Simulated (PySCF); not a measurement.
Constitutional and geometric isomers with formula CH3BO2. Gas-phase values, no solvent. One relaxed conformer stands for each flexible species; it need not be the lowest. Strings in code marks are SMILES.

Quantity: electronic energy of isomers of CH3BO2 relative to `COB=O`, in kJ/mol.

Level 1: PBE-D3(BJ)/def2-TZVP // B3LYP-D3(BJ)/def2-TZVP (PySCF)
Level 2: BP86/6-31G* // B3LYP-D3(BJ)/def2-TZVP (PySCF)
Level 3: SVWN5/6-31G* // B3LYP-D3(BJ)/def2-TZVP (PySCF)
Level 4: HF/STO-3G // B3LYP-D3(BJ)/def2-TZVP (PySCF)

```
species                        level 2  level 3  level 4
-----------------------------  -------  -------  -------
`BC(=O)O`                        237.4    242.7    336.4
`B=C(O)O`                        479.8    472.5    564.0
`BOC=O` (B–O–C–O torsion 29°)    129.3    132.7    155.8
```

### Question
What does level 1 give for each, and how far do the other levels lie from it on average?

### Answer

- `BC(=O)O`: 227.6
- `B=C(O)O`: 446.2
- `BOC=O` (B–O–C–O torsion 29°): 136.3
Mean absolute difference from level 1, which has limits of its own, over these rows (drawn at random from the members that have all these levels): level 2 16.81 kJ/mol, level 3 14.99 kJ/mol, level 4 82.0 kJ/mol.
